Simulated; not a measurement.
Reactions of `[GeH3][NH][GeH3]`.

Isolated molecules relaxed with PBE0-D4/def2-TZVP; ΔE leaves out vibrations. CCSD(T)/CBS adds triple-zeta CCSD(T) − MP2 to the extrapolated MP2 energy (def2 sets, frozen cores). This one scheme is used for every species. DFT in def2-TZVPP. def2 core potentials past Kr. For Ge, Se, Te outer-core shells are correlated without core-valence functions, which leaves a few kJ/mol of doubt a bond. Scalar relativity is left out up to krypton. Each species was taken in one conformer, which may not be the lowest.

| reaction | HF/CBS(def2) (kJ/mol) | B2PLYP (kJ/mol) | CCSD/CBS(def2) (kJ/mol) | r2SCAN-D4 (kJ/mol) | CCSD(T)/CBS(def2) (kJ/mol) |
| --- | --- | --- | --- | --- | --- |
| `[GeH3][NH][GeH3]` + `O=CO` → `O=[C](O)[GeH3]` + `[NH2][GeH3]` | 41 | 27 | 30 | 22 | 29 |
| `[GeH3][NH][GeH3]` + `CN[SiH2]F` → `C[N]([GeH3])[SiH2]F` + `[NH2][GeH3]` | 9 | 2 | 0 | -1 | -1 |
| `[GeH3][NH][GeH3]` + `N=C1O[SiH2]1` → `[GeH3]/[N]=C1\O[SiH2]1` + `[NH2][GeH3]` | -2 | -8 | -3 | -7 | -5 |
| `[GeH3][NH][GeH3]` + `C[SeH]` → `C[Se][GeH3]` + `[NH2][GeH3]` | -44 | -49 | -49 | -55 | -49 |
| `[GeH3][NH][GeH3]` + H₂Te → `[GeH3][TeH]` + `[NH2][GeH3]` | -55 | -58 | -57 | -62 | -57 |
| `[GeH3][NH][GeH3]` + `N[SiH](F)Cl` → `F[SiH](Cl)[NH][GeH3]` + `[NH2][GeH3]` | -3 | -4 | -3 | -4 | -4 |
| `[GeH3][NH][GeH3]` + dimethylamine → `C[N](C)[GeH3]` + `[NH2][GeH3]` | 19 | 10 | 10 | 8 | 8 |
| `[GeH3][NH][GeH3]` + `F[SiH2]Cl` → `F[SiH](Cl)[GeH3]` + `[NH2][GeH3]` | 15 | -1 | -1 | -12 | -2 |
| `[GeH3][NH][GeH3]` + `[SiH3]S` → `[SiH3][S][GeH3]` + `[NH2][GeH3]` | -38 | -43 | -42 | -49 | -44 |
| `[GeH3][NH][GeH3]` + `[NH2][GeH2][F]` → `[F][GeH2][NH][GeH3]` + `[NH2][GeH3]` | -1 | -1 | -1 | 0 | -1 |

Largest T1 diagnostic: 0.017, for `N=C1O[SiH2]1`.

Wall times of runs on species here (3 to 13 atoms): PBE0-D4/def2-TZVPP single point (22 runs), 0.25 to 13 s each on 2 to 4 threads, plus one NVIDIA H100 GPU for one of the runs; PBE0-D4/def2-TZVP vibrational analysis (21 runs), 1.5 s to 3.4 min each on 2 to 4 threads, plus one NVIDIA H100 GPU for 2 of the runs. They ran on various AMD EPYC and Arm Neoverse processors (where recorded). Some hosts and some GPUs were shared with other jobs. The program was a development build.
